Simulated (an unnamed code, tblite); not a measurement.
Cost and result up the ladder for WCp(NO)2(OMe) (C6H8N2O3W) (20 atoms). Charge 0, multiplicity 1. Geometry: PBE-D4/def2-SVP.

Cartesian coordinates in Å:
```
W 0.620 0.184 0.321
C -1.586 0.631 -0.560
C -1.242 1.625 0.429
C -1.135 0.970 1.694
C -1.411 -0.432 1.495
C -1.690 -0.624 0.110
H -1.756 0.813 -1.628
H -1.105 2.697 0.243
H -0.906 1.452 2.653
H -1.406 -1.209 2.269
H -1.889 -1.591 -0.370
N 1.839 0.258 1.711
O 2.446 0.448 2.715
N 1.577 1.422 -0.651
O 2.016 2.365 -1.228
O 1.074 -1.559 -0.496
C 1.125 -1.802 -1.876
H 0.153 -1.590 -2.393
H 1.367 -2.873 -2.057
H 1.909 -1.185 -2.380
```

The unnamed code on 2 threads of AMD EPYC 7R13 on a shared host and a share (18 GiB) of an NVIDIA H100 80GB HBM3; xTB runs through tblite. Times are rough, summed over both states, and most runs start from the orbitals of an earlier one. RPA@PBE/def2-TZVP serves as the yardstick here, not as an exact answer. The other state is a triplet at its own geometry.

In the def2 sets W takes a core potential; there is no spin–orbit coupling. The xTB rows come from tblite. Correlated methods freeze 11 core orbitals; core or outer-core shells of W are correlated, in sets that lack core-valence functions. Single mean-field runs in def2-TZVP are fitted with def2-universal-jkfit.

Run but left out: HF/def2-SVP, HF/def2-TZVP, MP2/def2-SVP, MP2/def2-TZVP, CCSD/def2-SVP, CCSD(T)/def2-SVP (singlet: restricted singlet, unstable towards broken spin symmetry); B2PLYP/def2-TZVP (singlet: restricted singlet, unstable in another Hartree–Fock run and untested here).

Correlated methods converge slowly with the basis.

xTB has no spin-polarisation term.

```csv
level,functions,wall time
GFN1-xTB,69,–
GFN2-xTB,61,–
PBE0-D4/def2-TZVP,429,6.7 s
PBE-D4/def2-TZVP (with forces),429,7.9 s
revPBE-D4/def2-TZVP (with forces),429,9 s
r2SCAN-D4/def2-TZVP,429,10 s
ωB97M-V/def2-TZVP,429,13 s
RPA@PBE/def2-TZVP,429,16 s
```

(1) Estimate what each level gives for the triplet − singlet (eV).

## Answers

(1) 
| level | triplet − singlet (eV) | difference from RPA@PBE/def2-TZVP (eV) | remarks |
| --- | --- | --- | --- |
| GFN1-xTB | 1.23 | 0.42 | – |
| GFN2-xTB | 1.01 | 0.19 | – |
| PBE0-D4/def2-TZVP | 0.60 | -0.22 | restricted SCF unstable in HF (singlet) |
| PBE-D4/def2-TZVP (with forces) | 0.81 | 0.00 | – |
| revPBE-D4/def2-TZVP (with forces) | 0.79 | -0.02 | restricted SCF unstable in HF (singlet) |
| r2SCAN-D4/def2-TZVP | 0.66 | -0.15 | restricted SCF unstable in HF (singlet) |
| ωB97M-V/def2-TZVP | 0.53 | -0.28 | restricted SCF unstable in HF (singlet) |
| RPA@PBE/def2-TZVP | 0.81 | 0.00 | – |
